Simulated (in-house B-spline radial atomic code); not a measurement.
RPA and G0W0 for Ac²⁺, [Rn] 7s1, highest spin, as one setting changes: the highest l of the empty states. Start: PBE. A dash marks a level of low quasi-particle weight. Computed with an all-electron radial atomic-structure program (B-spline basis): all electrons, scalar-relativistic (spin-free one-electron X2C), finite nucleus, each spin shell either full or empty, empty states to the listed l with an (l + 1/2)⁻⁴ tail; G0W0 by contour deformation at full frequency.

Without the two-electron picture change, the correlation of inner shells comes somewhat too large for so heavy an element.

RPA overbinds a lone outer s electron by self-correlation, and G0W0 tends to as well.

```csv
highest l of the empty states,RPA summed (Eh),RPA extrapolated (Eh),G0W0 level (eV)
5,-6.7787,-7.9723,7s up -18.017
6,?,?,?
7,-7.4556,-7.9426,7s up -18.009
8,?,?,?
9,-7.6718,-7.8891,7s up -18.007
10,-7.7216,-7.8727,7s up -18.006
11,-7.7536,-7.8613,7s up -18.006
```

Problem. What belongs in the row for 6?

Solution. RPA summed (Eh): -7.2173; RPA extrapolated (Eh): -7.9705; G0W0 level (eV): 7s up -18.011.

Problem. What belongs in the row for 8?

Solution. RPA summed (Eh): -7.5913; RPA extrapolated (Eh): -7.9134; G0W0 level (eV): 7s up -18.008.

Time and hardware: 7 timed runs behind this took 7.5 to 14 s of wall time each (median 11 s), on one thread (processor not recorded).
